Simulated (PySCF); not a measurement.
Two probes of the same atoms: core binding energy and nuclear shielding

Species: 3,3,4,4,4-pentafluorobut-1-ene, C₄H₃F₅.
SMILES with atom numbers: `[CH2:1]=[CH:2][C:3]([F:4])([F:5])[C:6]([F:7])([F:8])[F:9]`

Cartesian coordinates in Å at the PBE0-D3(BJ)/def2-SVP level; atoms count from 1:
```
atom  x, y, z in Å
C1    -1.929   -0.429    0.046
C2    -0.835    0.074    0.610
C3     0.293    0.650   -0.185
F4     0.654    1.849    0.319
F5    -0.043    0.822   -1.478
C6     1.554   -0.240   -0.169
F7     1.898   -0.517    1.087
F8     2.569    0.368   -0.760
F9     1.312   -1.381   -0.801
H10   -2.736   -0.845    0.652
H11   -2.050   -0.435   -1.040
H12   -0.685    0.084    1.693
```

Binding energies: delta-SCF UKS SCAN, pcX-2 on the ionised atom, pcseg-1 elsewhere, spin-free X2C in PySCF 2.14.0. Shieldings: GIAO PBE0/pcSseg-1, non-relativistic, same geometry.

| atom | C 1s (eV) |
| --- | --- |
| C1 | 291.48 |
| C2 | 291.69 |
| C3 | 296.60 |
| C6 | 298.76 |

**Question.** What are the absolute isotropic shieldings of these atoms?

**Answer.** 
```
atom           environment  C 1s (eV)  isotropic shielding (ppm)
  C1  terminal =CH2 carbon     291.48                       49.6
  C2      alkene CH carbon     291.69                       48.7
  C3            CF2 carbon     296.60                       68.9
  C6            CF3 carbon     298.76                       59.7
```

By binding energy: C1 < C2 < C3 < C6. By shielding: C2 < C1 < C6 < C3.

Geometry: PBE0-D3(BJ)/def2-SVP, one conformer, isolated molecule.

Timing: of two timed runs behind this (inputs of 12 atoms), the shorter needed 17 s of wall time and the longer 50 s, on one thread (processor not recorded). Among them: PBE0/pcSseg-1 NMR shielding, 17 s.
